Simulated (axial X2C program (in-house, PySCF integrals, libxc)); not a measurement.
# Low determinants of AtSe⁺ at the PBE0 level, without spin–orbit coupling

Computed with an in-house all-electron X2C program for linear molecules (integrals from PySCF). Spin-free means the one-electron spin-free X2C Hamiltonian. Basis: At dyall-cv3z [12s14p10d5f1g], Se dyall-cv3z [8s9p6d4f1g] (cores contracted in-house); Gaussian nuclei, density fitting, unrestricted open shells. Masses: At 209.987 u, Se 79.917 u.

Search at 2.509 Å (vertical energies from the lowest determinant):

```tsv
ΔE (eV)	state	electrons beyond evenly filled partner blocks	electrons in σ, π, δ, φ
0.00	M_S = 1, Λ = 0	π+α, π-α	44 50 20 4
0.68	M_S = 0, Λ = 0	π+β, π-α	44 50 20 4
0.68	M_S = 0, Λ = 2	π+α, π+β	44 50 20 4
2.04	M_S = 1, Λ = 2	2 × π+α, 2 × π+β, 2 × π-α	44 50 20 4
2.91	M_S = 1, Λ = 1	σα, π+α	45 49 20 4
3.14	M_S = 0, Λ = 1	σα, π+β	45 49 20 4
3.37	M_S = 2, Λ = 1	σα, 2 × π+α, π+β, 2 × π-α	45 49 20 4
```

Lowest determinant, M_S = 1, Λ = 0 (beyond evenly filled blocks: π+α, π-α): Re = 2.439 Å, ωe = 286.3 cm⁻¹.

The determinant in row 2 of the search, M_S = 0, Λ = 0 (beyond evenly filled blocks: π+β, π-α), was followed along the bond at PBE0; measured from the minimum of the lowest determinant it gives:

Te = 0.673 eV (5432 cm⁻¹), Re = 2.433 Å, ωe = 291.8 cm⁻¹.

Question: Compare the bond of the determinant in row 2 with that of the lowest one.

Answer: At PBE0 its Re is 0.006 Å shorter and its force constant, which goes as ωe², is 1.04 times that of the lowest determinant. This determinant mixes spin states, so it has no term energy of its own.

The search compares states at one distance, so a state with another bond length can lie lower; it is not exhaustive and yields mostly the lowest determinant of each block pattern, so other components and higher states of one pattern are missing. These are energies of single determinants, not of spin-adapted states; PBE0 term energies can be off by some tenths of an eV, and the functional has no current term. The lowest determinant need not be the ground state where others lie within half an eV. Spin–orbit coupling is large for these atoms, so the spin-free order is a model. Row 2 is spin-contaminated (⟨S²⟩ = 1.00 against 0.00), so its values are not those of a pure state.

Cost: 3 timed runs behind this (inputs of 2 atoms) took 8 s to 1.7 min of wall time each, on one thread of Arm Neoverse V1. The hosts were shared with other jobs.
